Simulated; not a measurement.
[closo-1-(Et)B7H6]2- (C₂H₁₁B₇²⁻). Charge -2, multiplicity 1. Geometry PBE-D4/def2-SVPD; atoms count from 1.

```xyz
20

B     1.483   -0.852    0.878
B     0.578    0.409    1.489
B     0.054   -0.293   -0.123
B     1.024    0.897   -1.128
B     0.297    1.492    0.250
B     2.000    0.843    0.420
B     1.756   -0.552   -0.741
C    -1.325   -1.071   -0.494
C    -2.590   -0.254   -0.189
H     1.869   -1.838    1.507
H     0.183    0.522    2.651
H    -1.372   -2.037    0.062
H    -1.322   -1.347   -1.575
H    -3.543   -0.782   -0.442
H    -2.620    0.016    0.888
H    -2.568    0.706   -0.745
H     1.015    1.428   -2.239
H    -0.342    2.541    0.339
H     3.038    1.448    0.709
H     2.384   -1.276   -1.516
```

A multiply charged anion in the gas phase is held together partly by the finite basis. The highest occupied level of the charge -2 singlet lies above zero (up to 2.41 eV). The electron is either unbound and held by the finite basis, or the level is raised by self-interaction error.

Estimate the Mulliken populations from the PBE0/def2-TZVPD orbitals of the program.


| atom | charge (e) |
| --- | --- |
| B1 | 0.15 |
| B2 | 0.09 |
| B3 | -2.01 |
| B4 | 0.50 |
| B5 | 0.10 |
| B6 | -0.32 |
| B7 | 0.49 |
| C8 | 0.06 |
| C9 | -0.76 |
| H10 | -0.19 |
| H11 | -0.20 |
| H12 | 0.11 |
| H13 | 0.11 |
| H14 | 0.21 |
| H15 | 0.19 |
| H16 | 0.18 |
| H17 | -0.20 |
| H18 | -0.19 |
| H19 | -0.13 |
| H20 | -0.19 |
Mulliken values and Mayer orders depend strongly on the basis. With diffuse functions, as here, like atoms can get unlike values, and bond orders can come out too low or too high.

And the Mayer bond orders between bonded heavy atoms (over 0.3)?

B1–B2 0.40 (1.67 Å); B1–B3 0.72 (1.83 Å); B1–B6 0.75 (1.83 Å); B1–B7 0.48 (1.67 Å); B2–B3 1.18 (1.83 Å); B2–B5 0.48 (1.67 Å); B2–B6 0.63 (1.83 Å); B3–B4 0.48 (1.83 Å); B3–B5 1.12 (1.84 Å); B3–B7 0.37 (1.83 Å); B3–C8 0.90 (1.63 Å); B4–B6 0.65 (1.83 Å); B4–B7 0.43 (1.67 Å); B5–B6 0.64 (1.83 Å); B6–B7 0.68 (1.83 Å); C8–C9 0.75 (1.54 Å). Values over 0.3 also appear between atoms too far apart for a bond (B1–B4 0.66 at 2.70 Å; B1–B5 0.67 at 2.70 Å; B2–B4 0.68 at 2.70 Å; B2–B7 0.61 at 2.70 Å; B3–B6 1.11 at 2.32 Å; B5–B7 0.40 at 2.70 Å); they arise where an orbital or an unpaired electron spreads over both atoms.
